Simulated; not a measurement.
PBE against PBE0 for Cl3Si, multiplicity 2. Each level is taken at its own relaxed geometries (where no basis is named, def2-TZVP; DFT functionals carry a dispersion term only where D3 is named).

The structure compared is the lowest at PBE0 among those that both levels reach and that pass the checks made (modes over 15 cm⁻¹, clear bonding, no singlet with degenerate open orbitals and, where defined, T1 under 0.022 for singlets or 0.03 for open shells and <S²> within 0.1 of the pure value). Its geometry at PBE0:

```xyz
4

Cl     1.8943    -0.2171    -0.3259
Si     0.0448     0.0294     0.5076
Cl    -1.1403    -1.5623     0.0203
Cl    -0.7988     1.7499    -0.2020
```
Charge 0, spin multiplicity 2.

```json
[
 {"quantity": "mean Cl–Si bond (Å)", "PBE": "2.064", "PBE0": "2.043", "PBE − PBE0": "+0.021"},
 {"quantity": "highest mode (cm⁻¹)", "PBE": "559", "PBE0": "589", "PBE − PBE0": "-30"},
 {"quantity": "harmonic zero-point energy (kcal/mol)", "PBE": "3.00", "PBE0": "3.16", "PBE − PBE0": "-0.16"}
]
```

The ab initio and DFT runs are unrestricted. Only some starts were tried; other isomers or loose complexes may lie lower. Modes are matched by rank, not by symmetry. 

PBE0 is itself an approximate functional, so these are differences between two approximations. Differences are taken before rounding.
Like structures have the same bonds, angles within 12° and torsions within 30°; open shells and d-metal species must also agree within 0.045 Å and 12 % in the top mode, and such a diatomic may not be both longer by over 0.015 Å and stiffer by over 3 % at one level, to screen out the grossest mismatches of electronic state.
Bonds are judged by distance (1.2 times the sum of covalent radii, 1.32 for bridging hydrogen, 1.5 where pieces are held stiffly; atoms across a flat four-ring of two O, N, S or halogen bridges, and doubly bridged s-block atoms, are not joined).
